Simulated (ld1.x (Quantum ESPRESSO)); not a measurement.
**How hard is this zirconium TM potential?**

ld1.x (Quantum ESPRESSO) 7.5 input, shortened:

```
&input
   title='Zr', zed=40., rel=1, dft='PZ', iswitch=3,
   config='[Kr] 4d2 5s2 5p0'
 /
 &inputp
   pseudotype=2, tm=.true., lloc=0,
   nlcc=.false.
 /
3
4P  2  1   6.00   0.00  1.45  1.45  0.0
4D  3  2   2.00   0.00  1.75  1.75  0.0
4S  1  0   2.00   0.00  1.75  1.75  0.0
 &test
   configts(1)='4s2 4p6 4d2 5s2 5p0'
 /
```

Occupied shells without a wave of their own: 5s. They enter only through the test configuration that unscreens the potential.

The pseudo-atom Hamiltonian at the reference potential is diagonalised in spherical Bessel functions j_l(qr) that vanish at 20 bohr, with q² up to the cutoff. All-electron valence levels (Ry): 4p -2.3887, 5p -0.1139, 4d -0.2747, 4s -4.0066, 5s -0.3378.

How do the lowest levels (Ry) of each channel move with the cutoff, and are there ghosts?

```json
{"cutoff (Ry)": "8", "p #1": "-2.0908", "p #2": "-0.0884", "d #1": "-0.1230", "d #2": "0.0592", "s #1": "-3.8796", "s #2": "-0.3638", "f #1": "0.1033", "f #2": "0.2152", "Σ f·Δε (mRy)": "2371.7"}
{"cutoff (Ry)": "15", "p #1": "-2.3465", "p #2": "-0.1152", "d #1": "-0.2357", "d #2": "0.0530", "s #1": "-3.9273", "s #2": "-0.3691", "f #1": "0.1033", "f #2": "0.2151", "Σ f·Δε (mRy)": "505.9"}
{"cutoff (Ry)": "21", "p #1": "-2.3498", "p #2": "-0.1171", "d #1": "-0.2654", "d #2": "0.0517", "s #1": "-3.9876", "s #2": "-0.3731", "f #1": "0.1033", "f #2": "0.2151", "Σ f·Δε (mRy)": "298.6"}
{"cutoff (Ry)": "35", "p #1": "-2.3774", "p #2": "-0.1186", "d #1": "-0.2740", "d #2": "0.0512", "s #1": "-4.0010", "s #2": "-0.3769", "f #1": "0.1033", "f #2": "0.2151", "Σ f·Δε (mRy)": "81.3"}
{"cutoff (Ry)": "50", "p #1": "-2.3873", "p #2": "-0.1203", "d #1": "-0.2746", "d #2": "0.0510", "s #1": "-4.0053", "s #2": "-0.3770", "f #1": "0.1033", "f #2": "0.2151", "Σ f·Δε (mRy)": "11.6"}
{"cutoff (Ry)": "70", "p #1": "-2.3878", "p #2": "-0.1205", "d #1": "-0.2746", "d #2": "0.0510", "s #1": "-4.0064", "s #2": "-0.3773", "f #1": "0.1033", "f #2": "0.2151", "Σ f·Δε (mRy)": "6.2"}
{"cutoff (Ry)": "90", "p #1": "-2.3885", "p #2": "-0.1206", "d #1": "-0.2746", "d #2": "0.0510", "s #1": "-4.0065", "s #2": "-0.3773", "f #1": "0.1033", "f #2": "0.2151", "Σ f·Δε (mRy)": "1.6"}
{"cutoff (Ry)": "120", "p #1": "-2.3887", "p #2": "-0.1207", "d #1": "-0.2746", "d #2": "0.0510", "s #1": "-4.0065", "s #2": "-0.3773", "f #1": "0.1033", "f #2": "0.2151", "Σ f·Δε (mRy)": "0.2"}
{"cutoff (Ry)": "400", "p #1": "-2.3887", "p #2": "-0.1207", "d #1": "-0.2746", "d #2": "0.0510", "s #1": "-4.0065", "s #2": "-0.3773", "f #1": "0.1033", "f #2": "0.2151", "Σ f·Δε (mRy)": "0.0"}
```

Result: no extra level below or beside the all-electron valence levels (p, d, s, f tested); 10 mRy is reached at 55 Ry and 1 mRy at 100 Ry.

The potential misses its own reference levels by up to 0.5 eV. Its largest configuration-test error is -2565 meV.

The run behind this needed 2.4 s (wall time) on one thread (processor not recorded).
